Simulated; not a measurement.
The silicon ion Si4+, 10 electrons, occupied as [Ne].

All-electron calculation, non-relativistic Kohn-Sham, LDA (Slater exchange, Perdew-Wang correlation), spin-polarised, spherical densities, point nucleus. Program: a radial shooting solver on a logarithmic mesh with Libxc functionals.

Energy parts (hartree):
part                      energy
total                 -284.40792
kinetic                283.79503
electron-nucleus      -658.96330
Hartree                109.13010
exchange-correlation   -18.36974

Orbitals (lengths in bohr, moments of r in powers of bohr):
| orbital | occ. | eigenvalue (hartree) | <r^4> | <r> | <r^2> |
|---|---|---|---|---|---|
| 1s | 2 | -67.20568 | 0.0007353 | 0.1120 | 0.01687 |
| 2s | 2 | -7.01523 | 0.2709 | 0.5681 | 0.3849 |
| 2p | 6 | -5.45916 | 0.2746 | 0.5319 | 0.3552 |

The highest occupied level is 2p at -148.55 eV. Virial ratio -V/T = 2.00216. The electron density at the nucleus is 1747 e/bohr^3. The density falls to 0.001 e/bohr^3 at r = 1.79 bohr. Summed over all electrons, <r^2> = 2.935 bohr^2, which gives a Langevin (diamagnetic) susceptibility term of -2.32 x 10^-6 cm^3/mol.

Cost: the calculation behind this took 0.09 s (wall time) on one thread (processor not recorded).
